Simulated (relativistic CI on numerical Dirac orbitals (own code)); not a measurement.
**Th LXXV: q coefficients and field-shift factors**

These numbers are calculated, not measured: Dirac-Coulomb-Breit CI, KLI orbitals optimised for each configuration, derivatives by finite differences, unscaled Slater integrals, QED left out (own radial code, finite nucleus).

Configuration list (outside the closed core [Ne]): 3s²3p⁴, 3s²3p³3d, 3s3p⁵, 3s²3p²3d², 3p⁶, 3s3p⁴3d, 3p⁴3d², 3s3p³3d². Levels of other configurations are missing.

With x = (α/α₀)² − 1 an excitation energy changes as ω = ω₀ + qx; K = 2q/ω₀ is the relative enhancement. Terms are leading LS components, so labels can repeat. The field-shift factor is F = δν/δ⟨r²⟩ for the transition from the lowest level.

Lowest level 3s²3p⁴ ³P2.

| Level | ω₀ (cm⁻¹) | q (cm⁻¹) | K | F (GHz/fm²) |
| --- | --- | --- | --- | --- |
| 3s²3p⁴ ¹S0 | 208527 | 18280 | 0.175 | 9.81 |
| 3s²3p³3d ³D°2 | 2473663 | 209200 | 0.169 | 90.4 |
| 3s²3p³3d ³P°0 | 2568571 | 227900 | 0.177 | 88.3 |
| 3s²3p³3d ³F°3 | 2569441 | 207700 | 0.162 | 99.5 |
| 3s²3p³3d ³D°1 | 2570206 | 222400 | 0.173 | 65.8 |
| 3s²3p³3d ³F°4 | 4110483 | 1.853e+06 | 0.902 | 203 |
| 3s²3p³3d ³D°2 | 4202872 | 1.891e+06 | 0.9 | 125 |
| 3s²3p³3d ³D°3 | 4390609 | 1.886e+06 | 0.859 | 179 |
| 3s²3p³3d ³D°1 | 4513346 | 1.904e+06 | 0.844 | 177 |
| 3s²3p²3d² ³F2 | 5035017 | 439600 | 0.175 | 153 |
| 3s²3p²3d² ³P0 | 5308977 | 473500 | 0.178 | 154 |
| 3s²3p²3d² ³F3 | 6732019 | 2.112e+06 | 0.628 | 229 |
| 3s²3p²3d² ³P2 | 6849354 | 2.112e+06 | 0.617 | 230 |

At this charge energies of transitions that change n are usually good to better than 1 %, and those within a shell (Δn = 0) to a few per cent.
